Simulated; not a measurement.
Molecular dynamics of FGeH7Si

The input (input.yaml):

```yaml
crystal:
  periodic: [false, false, false]
  atoms:
    - { symbol: Ge, position_ang: [-0.105892, -0.050105, -0.136225] }
    - { symbol: F, position_ang: [0.291475, -0.20198, 1.907954] }
    - { symbol: H, position_ang: [1.364898, 0.434501, -0.217761] }
    - { symbol: H, position_ang: [-0.947955, 0.941976, -0.996906] }
    - { symbol: H, position_ang: [-0.275263, -1.514512, -0.589359] }
    - { symbol: Si, position_ang: [-2.591337, 0.092249, 1.136749] }
    - { symbol: H, position_ang: [-3.150693, -0.651419, -0.050172] }
    - { symbol: H, position_ang: [-3.248119, -0.472099, 2.376745] }
    - { symbol: H, position_ang: [-2.967106, 1.545346, 1.01052] }
    - { symbol: H, position_ang: [-0.855608, -0.123956, 1.740057] }
basis:
  gaussian: { orbitals: def2-SVP }
hamiltonian:
  xc: pbe
  dispersion: d4
md:
  timestep: 0.5
  n_steps: 200
  ensemble: nve
  temperature: 300.0
  initial_velocities: maxwell_boltzmann
  seed: 7601
```

Run as:

```bash
$ dft run input.yaml --threads 2 --pin off --max-ram 3072MiB --backend cpu --events-out ev --progress --plain --runs-dir out
```

It starts at the highest image of a converged band. Of that band: Neighbouring images differ by up to 1.6 eV, so the band resolves the path poorly. A vibrational analysis at the climbing image gives one clearly imaginary mode, 876i cm⁻¹: a first-order saddle point.

Output, in part (step lines, the closing report, with atoms numbered from 0):

```
md step     0: t =     0.00 fs  T =   300.0 K  F+E_penalty+E_count = -67197.37245062 eV  E_kin = 0.310224 eV  conserved = -67197.06222662 eV  (24 SCF iters)
md step     1: t =     0.50 fs  T =   293.8 K  F+E_penalty+E_count = -67197.36599166 eV  E_kin = 0.303802 eV  conserved = -67197.06218975 eV  (29 SCF iters)
md step     2: t =     1.00 fs  T =   276.2 K  F+E_penalty+E_count = -67197.34764742 eV  E_kin = 0.285612 eV  conserved = -67197.06203523 eV  (29 SCF iters)
md step     3: t =     1.50 fs  T =   249.7 K  F+E_penalty+E_count = -67197.31996388 eV  E_kin = 0.258185 eV  conserved = -67197.06177869 eV  (29 SCF iters)
md step     4: t =     2.00 fs  T =   218.2 K  F+E_penalty+E_count = -67197.28707109 eV  E_kin = 0.225612 eV  conserved = -67197.06145953 eV  (29 SCF iters)
md step     5: t =     2.50 fs  T =   186.6 K  F+E_penalty+E_count = -67197.25405733 eV  E_kin = 0.192923 eV  conserved = -67197.06113446 eV  (29 SCF iters)
md step     6: t =     3.00 fs  T =   159.8 K  F+E_penalty+E_count = -67197.22607046 eV  E_kin = 0.165202 eV  conserved = -67197.06086813 eV  (31 SCF iters)
md step     7: t =     3.50 fs  T =   141.8 K  F+E_penalty+E_count = -67197.20731120 eV  E_kin = 0.146595 eV  conserved = -67197.06071635 eV  (30 SCF iters)
[... lines left out ...]
Total energy: -67198.41796866 eV, -2469.4963116246 hartree
Atom 0 at    -0.364440     0.035228    -0.469501 Å, force    -2.329457     0.214625     0.211067 eV/Å
Atom 1 at     1.091490    -0.583923     3.531527 Å, force    -1.980326    -0.833842    -0.494486 eV/Å
Atom 2 at     0.368641     1.332066    -0.639565 Å, force     0.345093     0.759531    -0.101056 eV/Å
Atom 3 at    -1.155037    -0.354415    -1.763857 Å, force     0.460898     0.002043    -0.086885 eV/Å
Atom 4 at     0.590704    -1.020610    -0.043839 Å, force     0.607463    -0.880720     0.335168 eV/Å
Atom 5 at    -2.504885     0.158908     0.868103 Å, force     0.597542    -0.019907    -0.745832 eV/Å
Atom 6 at    -3.179857    -1.145895     0.504556 Å, force    -0.023220     0.116962     0.054913 eV/Å
Atom 7 at    -2.373569     0.199848     2.349322 Å, force     0.082450     0.060252     0.348674 eV/Å
Atom 8 at    -3.398785     1.313672     0.411481 Å, force     0.322879    -0.283698     0.086004 eV/Å
Atom 9 at     0.210270    -0.971898     3.353339 Å, force     1.916679     0.864754     0.392434 eV/Å
Dipole moment:    -0.236803    -0.113022    -0.100234 e Å
```

The steps, from the saved trajectory:

```json
{"time (fs)": "0", "T (K)": "300", "potential energy less start (eV)": "0.000", "conserved less start (meV/atom)": "0.00"}
{"time (fs)": "3", "T (K)": "160", "potential energy less start (eV)": "0.146", "conserved less start (meV/atom)": "0.14"}
{"time (fs)": "6", "T (K)": "192", "potential energy less start (eV)": "0.112", "conserved less start (meV/atom)": "0.06"}
{"time (fs)": "9", "T (K)": "189", "potential energy less start (eV)": "0.115", "conserved less start (meV/atom)": "0.07"}
{"time (fs)": "12", "T (K)": "152", "potential energy less start (eV)": "0.154", "conserved less start (meV/atom)": "0.14"}
{"time (fs)": "15", "T (K)": "329", "potential energy less start (eV)": "-0.030", "conserved less start (meV/atom)": "0.00"}
{"time (fs)": "18", "T (K)": "347", "potential energy less start (eV)": "-0.048", "conserved less start (meV/atom)": "0.07"}
{"time (fs)": "21", "T (K)": "415", "potential energy less start (eV)": "-0.118", "conserved less start (meV/atom)": "0.09"}
{"time (fs)": "24", "T (K)": "572", "potential energy less start (eV)": "-0.282", "conserved less start (meV/atom)": "0.02"}
{"time (fs)": "27", "T (K)": "529", "potential energy less start (eV)": "-0.235", "conserved less start (meV/atom)": "0.19"}
{"time (fs)": "30", "T (K)": "832", "potential energy less start (eV)": "-0.551", "conserved less start (meV/atom)": "-0.07"}
{"time (fs)": "33", "T (K)": "967", "potential energy less start (eV)": "-0.688", "conserved less start (meV/atom)": "0.09"}
{"time (fs)": "36", "T (K)": "1100", "potential energy less start (eV)": "-0.826", "conserved less start (meV/atom)": "0.14"}
{"time (fs)": "39", "T (K)": "1414", "potential energy less start (eV)": "-1.154", "conserved less start (meV/atom)": "-0.15"}
{"time (fs)": "42", "T (K)": "1349", "potential energy less start (eV)": "-1.084", "conserved less start (meV/atom)": "0.12"}
{"time (fs)": "45", "T (K)": "1426", "potential energy less start (eV)": "-1.163", "conserved less start (meV/atom)": "0.13"}
{"time (fs)": "48", "T (K)": "1580", "potential energy less start (eV)": "-1.324", "conserved less start (meV/atom)": "-0.11"}
{"time (fs)": "51", "T (K)": "1431", "potential energy less start (eV)": "-1.168", "conserved less start (meV/atom)": "0.12"}
{"time (fs)": "54", "T (K)": "1405", "potential energy less start (eV)": "-1.142", "conserved less start (meV/atom)": "0.14"}
{"time (fs)": "57", "T (K)": "1301", "potential energy less start (eV)": "-1.035", "conserved less start (meV/atom)": "0.00"}
{"time (fs)": "60", "T (K)": "1161", "potential energy less start (eV)": "-0.890", "conserved less start (meV/atom)": "0.05"}
{"time (fs)": "63", "T (K)": "1092", "potential energy less start (eV)": "-0.818", "conserved less start (meV/atom)": "0.17"}
{"time (fs)": "66", "T (K)": "984", "potential energy less start (eV)": "-0.706", "conserved less start (meV/atom)": "0.09"}
{"time (fs)": "69", "T (K)": "1045", "potential energy less start (eV)": "-0.771", "conserved less start (meV/atom)": "-0.07"}
{"time (fs)": "72", "T (K)": "1018", "potential energy less start (eV)": "-0.742", "conserved less start (meV/atom)": "0.11"}
{"time (fs)": "75", "T (K)": "1023", "potential energy less start (eV)": "-0.746", "conserved less start (meV/atom)": "0.15"}
{"time (fs)": "78", "T (K)": "1248", "potential energy less start (eV)": "-0.982", "conserved less start (meV/atom)": "-0.15"}
{"time (fs)": "81", "T (K)": "1287", "potential energy less start (eV)": "-1.021", "conserved less start (meV/atom)": "-0.03"}
{"time (fs)": "84", "T (K)": "1333", "potential energy less start (eV)": "-1.067", "conserved less start (meV/atom)": "0.16"}
{"time (fs)": "87", "T (K)": "1512", "potential energy less start (eV)": "-1.255", "conserved less start (meV/atom)": "-0.15"}
{"time (fs)": "90", "T (K)": "1506", "potential energy less start (eV)": "-1.249", "conserved less start (meV/atom)": "-0.12"}
{"time (fs)": "93", "T (K)": "1447", "potential energy less start (eV)": "-1.185", "conserved less start (meV/atom)": "0.13"}
{"time (fs)": "96", "T (K)": "1436", "potential energy less start (eV)": "-1.175", "conserved less start (meV/atom)": "0.01"}
{"time (fs)": "99", "T (K)": "1389", "potential energy less start (eV)": "-1.127", "conserved less start (meV/atom)": "-0.11"}
```

All steps were run. The conserved energy stayed within 0.26 meV per atom of its start (net change 0.054 meV per atom), so the integration is sound. The kinetic energy rose, since the run started high on the potential surface and went downhill. It ends in pieces (FH + GeH6Si), so much of that is their flight and rotation, not heat. A run of 0.1 ps of so small a system gives no equilibrium averages. The orbitals stay closed-shell, which can raise the energy where a bond breaks towards radicals; this wasn't checked here.

Between its relaxed ends the band would form Ge1–Si6, F2–H10 and break Ge1–F2, Si6–H10. These pairs go: Ge1–Si6 2.80 → 2.53 Å, F2–H10 1.16 → 0.98 Å, Ge1–F2 2.09 → 4.30 Å, Si6–H10 1.85 → 3.85 Å. In the last frame they stand as after the step (other bonds may differ from the relaxed reactants and products). It ends as FH + GeH6Si. Pairs count as bonded within 1.25 times the sum of covalent radii (0.12 Å more for H–H).

Last frame:

```xyz
10
Properties=species:S:1:pos:R:3
Ge -0.364 0.035 -0.469
F 1.091 -0.584 3.531
H 0.369 1.332 -0.640
H -1.155 -0.354 -1.764
H 0.591 -1.021 -0.044
Si -2.505 0.159 0.868
H -3.180 -1.146 0.505
H -2.374 0.200 2.349
H -3.399 1.314 0.411
H 0.210 -0.972 3.353
```

The run took 5.1 min on 2 threads of Arm Neoverse V2 (shared host), peak memory 0.14 GiB.
